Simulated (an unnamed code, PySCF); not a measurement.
Gas-phase reaction R1 + R2 → P1, each structure at its B3LYP-D3(BJ)/def2-TZVP stationary point, reached from a drawn start (curvature not checked).
R1: H4O4Si (SMILES O[Si](O)(O)O), charge 0, multiplicity 1.
R2: HF (SMILES F), charge 0, multiplicity 1.
P1, FH5O4Si (SMILES F.O[Si](O)(O)O) (charge 0, multiplicity 1, Z-matrix in Å and degrees):
```
Si
O 1 1.6225
H 2 0.9643 1 116.99
O 1 1.6269 2 108.61 3 -67.56
H 4 0.9604 1 118.58 2 169.32
O 1 1.6302 2 108.93 3 166.20
H 6 0.9603 1 118.51 2 36.03
O 1 1.6653 2 112.33 3 50.00
H 8 0.9626 1 115.77 2 91.03
H 8 1.7050 9 114.70 1 120.58
F 10 0.9479 8 160.18 9 -118.08
```

P less R. No zero-point or thermal terms. One arrangement of each flexible species, with no search for the lowest. No counterpoise correction.

Frozen-core correlation throughout. CBS: X⁻³ extrapolation of the correlation energy, Hartree–Fock from the larger set.

The values were computed with the unnamed code; PySCF for the D3/D4 terms. All values are computed, each at the level named.

The comparison value is -8.41 kcal/mol (MP2/CBS(aug-cc-pV(T+d)Z, aug-cc-pV(Q+d)Z) + ΔCCSD(T)/aug-cc-pV(D+d)Z). It is a level with limits of its own, not the exact answer.

Order these levels by how close they come to the comparison value for the reaction energy, closest first: HF/aug-cc-pV(Q+d)Z, BLYP-D3(BJ)/def2-TZVPPD, HF/aug-cc-pV(D+d)Z, BHLYP-D3(BJ)/def2-TZVPPD, PBE-D3(BJ)/def2-TZVPPD. Give each level's value less the comparison value.

BLYP-D3(BJ)/def2-TZVPPD (-0.35 kcal/mol), BHLYP-D3(BJ)/def2-TZVPPD (-0.57 kcal/mol), PBE-D3(BJ)/def2-TZVPPD (-0.93 kcal/mol), HF/aug-cc-pV(D+d)Z (2.86 kcal/mol), HF/aug-cc-pV(Q+d)Z (3.71 kcal/mol)
